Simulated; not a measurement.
Values are calculated unless marked as measured or tabulated.
Minus the highest occupied eigenvalue as an estimate of the ionisation energy, Sm40+ to Sm59+. The LB94 potential has the -1/r tail that LDA and GGA lack but no energy functional. Code: a radial shooting solver on a logarithmic mesh with Libxc functionals. Model: non-relativistic Kohn-Sham, LB94 model potential, spin-polarised, spherical densities, point nucleus; open shells are filled with parallel spins first (spin-orbit coupling, left out, can overturn this in heavy ions); relativity is left out, which matters for an element this heavy.

species  configuration     HOMO  -e(HOMO) (eV)  <r> (bohr)  IE, NIST (eV)    kind
Sm40+         [Ar] 3d4    3d up         3000.2       0.212           3028  theory
Sm41+         [Ar] 3d3    3d up         3107.4       0.210           3137  theory
Sm42+         [Ar] 3d2    3d up         3215.8       0.208           3253  theory
Sm43+         [Ar] 3d1    3d up         3325.2       0.206           3363  theory
Sm44+             [Ar]       3p         3628.0       0.237           3669  theory
Sm45+     [Ne] 3s2 3p5  3p down         3724.5       0.235           3766  theory
Sm46+     [Ne] 3s2 3p4  3p down         3821.3       0.234           3873  theory
Sm47+     [Ne] 3s2 3p3    3p up         3934.5       0.232           3971  theory
Sm48+     [Ne] 3s2 3p2    3p up         4033.6       0.231           4227  theory
Sm49+     [Ne] 3s2 3p1    3p up         4133.0       0.229           4337  theory
Sm50+         [Ne] 3s2       3s         4335.9       0.241           4548  theory
Sm51+         [Ne] 3s1    3s up         4436.0       0.240           4655  theory
Sm52+             [Ne]       2p        10384.5      0.0868          10494  theory
Sm53+     [He] 2s2 2p5  2p down        10645.6      0.0862          10762  theory
Sm54+     [He] 2s2 2p4  2p down        10904.9      0.0856          11060  theory
Sm55+     [He] 2s2 2p3    2p up        11232.3      0.0849          11337  theory
Sm56+     [He] 2s2 2p2    2p up        11502.0      0.0843          12264  theory
Sm57+     [He] 2s2 2p1    2p up        11769.7      0.0837          12588  theory
Sm58+         [He] 2s2       2s        12151.0      0.0992          12992  theory
Sm59+         [He] 2s1    2s up        12397.3      0.0988        13262.9  theory

Reference values: NIST Atomic Spectra Database (exp. = measured, semi-emp. = semi-empirical, theory = theoretical value adopted there). Relativity is left out here, which matters for elements this heavy. Open shells are spherical and high-spin; term and fine-structure splittings are not resolved. For the highly charged ions the gap to NIST does not measure LB94 alone. Relativity, which these runs lack, binds the s electron of Sm59+ more strongly by about 840 eV (Dirac minus Schroedinger energy of a one-electron ion with the same level; inner penetration adds to it), while NIST minus -e(HOMO) is 865.57 eV. Steps in the NIST column where removal passes from j = l + 1/2 to j = l - 1/2 have no counterpart in these runs.

Run times: 20 timed runs behind this took 0.06 to 0.25 s of wall time each (median 0.17 s), on one thread (processor not recorded).
